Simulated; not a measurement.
Reactions of `O[SiH](O)S[SiH](O)O`.

Program: an electronic-structure code. Geometries: PBE0-D4/def2-TZVP. ΔE: electronic, gas phase. CCSD(T)/CBS adds triple-zeta CCSD(T) − MP2 to the extrapolated MP2 energy (def2 sets, frozen cores). This one scheme is used for every species, atoms too. No spin–orbit coupling; open shells (•) take unrestricted orbitals. Spin–orbit coupling would lower the free atoms: a little for O, S, Si. For Ge outer-core shells are correlated without core-valence functions, so the limit isn't a true one: a few kJ/mol of doubt a bond, and 10 to 20 or more in all where bonds break to atoms. Scalar relativity is left out up to krypton. Each species was taken in one conformer, which may not be the lowest.

Question: Order these by ΔE at CCSD(T)/CBS, lowest first. (Best estimate.)
A. `O[SiH](O)S[SiH](O)O` → `O[SiH](O)S` + `O[Si]O`
B. `O[SiH](O)S[SiH](O)O` + H–F → `O[SiH](O)S[SiH](O)F` + H₂O
C. `O[SiH](O)S[SiH](O)O` + `C[SiH](O)O` → `C[SiH](O)O[SiH](O)O` + `O[SiH](O)S`
D. `O[SiH](O)S[SiH](O)O` → 6 H• + 4 O• + S• + 2 Si•
E. `O[SiH](O)S[SiH](O)O` + NH₃ → `N[SiH](O)O` + `O[SiH](O)S`
F. `O[SiH](O)S[SiH](O)O` + `[NH2][GeH3]` → `O[SiH](O)[NH][GeH3]` + `O[SiH](O)S`

Answer: C (-59.2 kJ/mol), B (-40.8 kJ/mol), F (-1.1 kJ/mol), E (+14.8 kJ/mol), A (+216.9 kJ/mol), D (+5072.1 kJ/mol).

Largest T1 diagnostic: 0.015, for `O[Si]O`.

Wall-clock times of runs on species here (2 to 15 atoms): PBE0-D4/def2-TZVP relaxation (12 runs), 0.76 s to 1.9 min each on 2 threads, plus one NVIDIA H100 GPU for 4 of the runs; PBE0-D4/def2-TZVP vibrational analysis (8 runs), 0.8 s to 1.9 min each on 2 threads. They ran on AMD EPYC 7R13 or Arm Neoverse V1 (where recorded). Some hosts and some GPUs were shared, and the program was a development build.
